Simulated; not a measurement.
Species: neutral einsteinium. Configuration: [Rn] 5f11 7s1 7p1 (not the ground configuration).

Calculated with a radial shooting solver on a logarithmic mesh with Libxc functionals: scalar-relativistic Kohn-Sham, BLYP, spin-polarised, spherical densities, finite nucleus; open shells are filled with parallel spins first (spin-orbit coupling, left out, can overturn this in heavy ions); Fermi nuclear charge, rms radius 5.85 fm (estimated from 0.836 A^(1/3) + 0.57 fm).

Energy parts (hartree):
total: -33795.8217
kinetic: 41069.3971
electron-nucleus: -86768.9349
Hartree: 12445.0893
exchange-correlation: -541.3732

Orbitals (lengths in bohr, moments of r in powers of bohr; <r^-3> diverges for s and p1/2):
orbital  occ.  eigenvalue (hartree)  <r^-3>   <1/r>
1s up       1             -5108.137       -   140.8
1s down     1             -5108.137       -   140.8
2s up       1             -983.1086       -   33.26
2s down     1             -983.1079       -   33.26
2p up       3             -794.0399   65340   26.56
2p down     3             -794.0392   65340   26.56
3s up       1             -253.9492       -   12.16
3s down     1             -253.9343       -   12.17
3p up       3             -202.3366   16320   10.31
3p down     3             -202.3207   16320   10.31
3d up       5             -162.4574    1686   9.474
3d down     5             -162.4448    1686   9.475
4s up       1             -67.38061       -   5.332
4s down     1             -67.37085       -   5.331
4p up       3             -50.56946    4460   4.593
4p down     3             -50.56130    4459   4.593
4d up       5             -35.38373   426.0   4.144
4d down     5             -35.37460   426.0   4.144
4f up       7             -19.92810   98.00   3.805
4f down     7             -19.91372   98.00   3.805
5s up       1             -15.45189       -   2.461
5s down     1             -15.40687       -   2.465
5p up       3             -10.08096    1141   2.094
5p down     3             -10.02374    1145   2.098
5d up       5              -4.91530   91.16   1.757
5d down     5              -4.84909   91.52   1.759
6s up       1              -2.21117       -   1.041
6s down     1              -2.15340       -   1.036
6p up       3              -0.97703   167.9  0.7943
6p down     3              -0.93478   164.0  0.7876
5f up       7              -0.24961   10.51   1.176
7s up       1              -0.19655       -  0.3351
5f down     4              -0.18668   10.35   1.165
7s down     0              -0.16629       -  0.3374
7p up       1              -0.06194   9.259  0.2166

The highest occupied level is 7p up at -1.686 eV. The configuration is held as typed, so some empty levels lie below it. The electron density at the nucleus is 1.256e+07 e/bohr^3 (large components only). Spin moment in Bohr magnetons: 5. Summed over all electrons, <r^2> = 107.5 bohr^2, which gives a Langevin (diamagnetic) susceptibility term of -85.1 x 10^-6 cm^3/mol.

Time and hardware: the calculation behind this took 0.33 s on one thread (processor not recorded).
